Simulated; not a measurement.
Acid anion family: PBE0-D4/def2-SVPD single points on relaxed structures, gas phase. The structures are stationary points that may keep the symmetry of their start.

**Question.** Estimate the order by LUMO (eV), lowest first.
A. pentafluorobenzenesulfonate (C6SO3F5⁻) (singlet)
B. bis(oxalato)borate (BC4O8⁻) (singlet)
C. tosylate (C7H7O3S⁻) (singlet)
D. 2,4-difluorobenzenesulfonate (C6H3F2O3S⁻) (singlet)
E. bistriflimide (C2S2NO4F6⁻) (singlet)
F. benzoate (C7H5O2⁻) (singlet)

**Answer.** B (1.52), A (2.04), D (2.44), C (2.70), F (3.03), E (3.42).

In full:

| species | atoms | state | geometry | HOMO (eV) | LUMO (eV) | gap (eV) | point group (within 0.1 Å) |
| --- | --- | --- | --- | --- | --- | --- | --- |
| benzoate (C7H5O2⁻) | 14 | singlet | PBE-D4/def2-SVPD | -1.94 | 3.03 | 4.97 | C2v |
| tosylate (C7H7O3S⁻) | 18 | singlet | PBE-D4/def2-SVP | -2.73 | 2.70 | 5.43 | Cs |
| bis(oxalato)borate (BC4O8⁻) | 13 | singlet | r2SCAN-D4/def2-SVP | -4.67 | 1.52 | 6.19 | D2d |
| 2,4-difluorobenzenesulfonate (C6H3F2O3S⁻) | 15 | singlet | r2SCAN-D4/def2-SVP | -2.95 | 2.44 | 5.39 | Cs |
| bistriflimide (C2S2NO4F6⁻) | 15 | singlet | PBE-D4/def2-SVP | -4.72 | 3.42 | 8.14 | C2 |
| cyclic bis(sulfonyl)imide (C3S2NO4F6⁻) | 16 | singlet | r2SCAN-D4/def2-SVP | -4.61 | 3.03 | 7.64 | Cs |
| pentafluorobenzenesulfonate (C6SO3F5⁻) | 15 | singlet | PBE-D4/def2-SVP | -3.43 | 2.04 | 5.47 | Cs |

The gap (eV) runs from 4.97 (benzoate) to 8.14 (bistriflimide).

Timing: 19 of the runs behind this (inputs of 13 to 18 atoms) needed 3.8 to 68 s of wall time each (median 15 s), on 4 to 6 threads of various Arm Neoverse and Intel Xeon processors. For example: PBE0-D4/def2-SVP single point (16 atoms), 3.8 s on 6 threads; PBE-D4/def2-SVP relaxation (3 runs, 15 to 18 atoms), 9.5 to 68 s each on 4 threads. Each time covers all that its run computed. The hosts were shared, and the program was a development build.
